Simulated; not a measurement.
Two members of one family (GaP nanocrystals, H-capped), computed with an electronic-structure code in the gas phase. The two geometries come from different levels. Binding counts from free atoms in the multiplicity of their measured ground term, without zero-point energy. The structures are stationary points that may keep the symmetry of their start.

First: Ga8P8H22, cut from wurtzite (singlet, charge 0, PBE-D4/def2-SVP geometry).

```xyz
38

Ga    1.6133    2.7851   -3.2300
P    -0.2033    1.3214   -4.0008
P     1.8543    1.7557   -1.0593
Ga   -0.0495    2.1020    0.3287
Ga   -1.1411   -0.4441   -2.6591
P    -1.7181    0.6456   -0.6175
P     0.3600    1.1647    2.4809
Ga   -1.4490    1.5756    4.0258
Ga   -2.6138   -1.0258    0.8288
P    -3.0982    0.1779    2.8574
Ga    2.6118   -0.4806   -1.2838
P     0.7251   -1.7529   -1.9946
P     2.8661   -1.1820    1.0126
Ga    0.9970   -1.1179    2.5407
Ga    0.1636   -3.6078   -0.5319
P    -0.6808   -2.3081    1.3370
H     0.9777    4.2201   -3.0775
H     2.8618    2.4282   -4.1271
H    -1.3026    2.1114   -4.4619
H     0.1496    0.7264   -5.2530
H     2.9242    2.4534   -0.4118
H    -0.5382    3.5996    0.3727
H    -2.3211   -1.2119   -3.3630
H    -2.8285    1.4871   -0.9456
H     1.4861    1.8860    2.9957
H    -1.9579    3.0610    3.8766
H    -1.1557    0.8416    5.3921
H    -3.8483   -1.8139    0.2550
H    -4.2879    0.9331    2.6101
H    -3.6568   -0.7769    3.7646
H     3.9346   -0.6868   -2.1126
H     1.1735   -2.3604   -3.2115
H     3.9198   -0.4042    1.5869
H     3.5065   -2.4578    1.0703
H     1.3731   -1.6979    3.9554
H    -1.0326   -4.4144   -1.1714
H     1.5307   -4.2555   -0.0632
H    -1.1455   -3.2768    2.2843
```

```
            level  HOMO (eV)  LUMO (eV)  gap (eV)  binding per atom (eV)
  PBE-D4/def2-SVP      -6.05      -1.83      4.22                   2.77
 PBE-D4/def2-TZVP      -6.08      -2.04      4.03                   2.77
 PBE0-D4/def2-SVP      -7.07      -1.12      5.96                   2.77
PBE0-D4/def2-TZVP      -7.07      -1.32      5.75                   2.77
```

Second: Ga9P9H24, cut from wurtzite (singlet, charge 0, r2SCAN-D4/def2-SVP geometry).

```xyz
42

Ga    1.912   -1.994    3.902
P     2.819    0.238    3.457
P     0.416   -2.057    2.030
Ga   -1.333   -0.469    2.209
Ga    2.121    1.565    1.592
P    -0.244    1.638    1.778
P    -2.801   -0.733    0.368
Ga   -4.700    0.727    0.492
Ga   -1.081    2.883   -0.062
P    -3.457    2.821    0.213
Ga    1.563   -2.104   -0.044
P     2.408    0.139   -0.284
P    -0.022   -2.303   -1.794
Ga   -1.789   -0.724   -1.775
Ga    1.687    1.320   -2.213
P    -0.661    1.403   -1.870
Ga    1.009   -2.497   -3.950
P     1.968   -0.243   -4.003
H     1.106   -1.858    5.236
H     3.103   -2.981    3.678
H     2.686    1.069    4.601
H     4.238    0.199    3.402
H    -0.241   -3.318    2.100
H    -2.042   -0.444    3.601
H     2.830    2.951    1.497
H    -0.494    2.456    2.914
H    -3.317   -2.051    0.511
H    -5.259    0.767    1.952
H    -5.577    0.589   -0.793
H    -0.496    4.321   -0.221
H    -3.753    3.722    1.270
H    -3.996    3.582   -0.858
H     2.730   -3.141   -0.111
H     3.818    0.020   -0.437
H    -0.660   -3.552   -1.556
H    -2.793   -0.866   -2.963
H     2.380    2.697   -2.456
H    -1.172    2.075   -3.016
H     2.232   -3.470   -3.882
H    -0.079   -2.514   -5.072
H     3.365   -0.300   -4.257
H     1.576    0.438   -5.185
```

Task: What does the change do? Estimate second minus first.

Result: 
| level | Δ HOMO (eV) | Δ LUMO (eV) | Δ gap (eV) | Δ binding per atom (eV) |
| --- | --- | --- | --- | --- |
| PBE-D4/def2-SVP | 0.09 | -0.04 | -0.13 | 0.01 |
| PBE-D4/def2-TZVP | 0.08 | -0.05 | -0.13 | 0.01 |
| PBE0-D4/def2-SVP | 0.08 | -0.04 | -0.12 | 0.02 |
| PBE0-D4/def2-TZVP | 0.08 | -0.05 | -0.13 | 0.02 |

Wall times: PBE-D4/def2-SVP single point (5 runs, 38 to 42 atoms), 9.5 to 20 s each on one NVIDIA H100 GPU, with 2 to 5 threads; PBE-D4/def2-TZVP single point (3 runs, 38 to 42 atoms), 12 to 31 s each on one NVIDIA H100 GPU, with 2 to 5 threads; PBE0-D4/def2-SVP single point (5 runs, 38 to 42 atoms), 14 to 27 s each on one NVIDIA H100 GPU, with 2 to 5 threads; PBE0-D4/def2-TZVP single point (5 runs, 38 to 42 atoms), 16 to 50 s each on one NVIDIA H100 GPU, with 2 to 5 threads; r2SCAN-D4/def2-SVP relaxation (42 atoms), 40 s on one NVIDIA H100 GPU, with 5 threads; PBE-D4/def2-SVP relaxation (38 atoms), 61 s on one NVIDIA H100 GPU, with 2 threads. They ran on one NVIDIA H100 GPU, with 2 to 5 threads of AMD EPYC 7R13. Launch command of the longest: `dft run in.yaml --threads 2 --pin off --events-out ev --progress --plain --max-ram 32768MiB --backend cuda --devices 0, --max-vram 18GiB`. This isn't a like-for-like benchmark. The hosts and some GPUs were shared, and the program was a development build.
